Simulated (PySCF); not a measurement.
One ligand changed at a time: Co3+ H2O-NH3. Gas-phase values, no solvent. One relaxed conformer stands for each flexible species; it need not be the lowest. Multiplicities are imposed; where one is given, others were not computed.

Quantity: adiabatic spin-state energy, in kcal/mol.

A: [Co(H2O)2(NH3)4]3+: multiplicity 5 minus multiplicity 1
B: [Co(H2O)(NH3)5]3+: multiplicity 3 minus multiplicity 1
C: [Co(H2O)6]3+: multiplicity 5 minus multiplicity 1

Q: Order them by adiabatic spin-state energy (lowest first) at the level TPSSh-D3(BJ)/def2-TZVP // r2SCAN-D4/def2-SVP (PySCF).

A: C (0.38 kcal/mol), B (17.7 kcal/mol), A (29.1 kcal/mol)
